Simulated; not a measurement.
Lr III, 101 electrons, occupied as [Xe] 4f14 5d10 5f14 6s1.75 6p6 7s1 6d0.25 (fractional occupations, a model configuration). Method: non-relativistic Kohn-Sham, BLYP, spin-unpolarised, spherical densities, point nucleus; relativity is left out, which matters for an element this heavy; computed with a radial shooting solver on a logarithmic mesh with Libxc functionals.

Normalised radial functions P(r) = r R(r), r in bohr:

```
   r/bohr * 6d, o 7p (the largest magnitude, 0.734, reaches the edge; | marks zero, & curves that meet)
 0.002083                             &
 0.002869                             &
 0.003983                             &
 0.005485                             &
 0.007614                             *o
  0.01049                             *o
  0.01444                             *o
  0.02004                             |*o
   0.0276                             | &
  0.03832                             | o*
  0.05277                             |o   *
  0.07267                           o |     *
   0.1009                          o  |   *
   0.1389                           o *
   0.1929                       *     |  o
   0.2656                      *      |   o
   0.3658                            o| *
   0.5077                       o     |          *
   0.6992                           o |        *
   0.9707                       *     |       o
    1.337        *                    |          o
    1.856  *                          |o
    2.555      *         o            |
    3.519        o       *            |
    4.885            o           *    |
    6.728                     o      *|
    9.339                           o *
    12.86                             &
```

6d: eigenvalue -17.852 eV, 3 radial nodes at r = 0.137, 0.350, 0.859 bohr, <r> = 2.29 bohr, 90 % of the charge inside 3.46 bohr. 7p (empty): eigenvalue -11.656 eV, 5 radial nodes at r = 0.0580, 0.158, 0.350, 0.757, 1.91 bohr, <r> = 4.10 bohr, 90 % of the charge inside 5.84 bohr.

Time and hardware: the calculation behind this took 0.17 s of wall time on one thread of Intel Xeon Platinum 8488C. The host was shared, so the time is rough.
